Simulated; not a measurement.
The gradient vanishes at this geometry of GeF2(CH3)2.

```xyz
11

Ge     0.4153     0.0000     0.4132
F      0.2135     0.0000     2.1384
F      2.1394     0.0000     0.2025
C     -0.2528     1.6809    -0.2515
H     -0.0721     1.7618    -1.3240
H     -1.3234     1.7636    -0.0612
H      0.2642     2.4932     0.2596
C     -0.2528    -1.6809    -0.2515
H     -0.0721    -1.7618    -1.3240
H      0.2642    -2.4932     0.2596
H     -1.3234    -1.7636    -0.0612
```
Charge 0, spin multiplicity 1.

Task: A frequency calculation with PBE0/def2-TZVP, restricted follows. What does it show?

Result: Minimum. Vibrational wavenumbers (cm⁻¹): 93, 102, 158, 178, 189, 242 (the lowest ones).
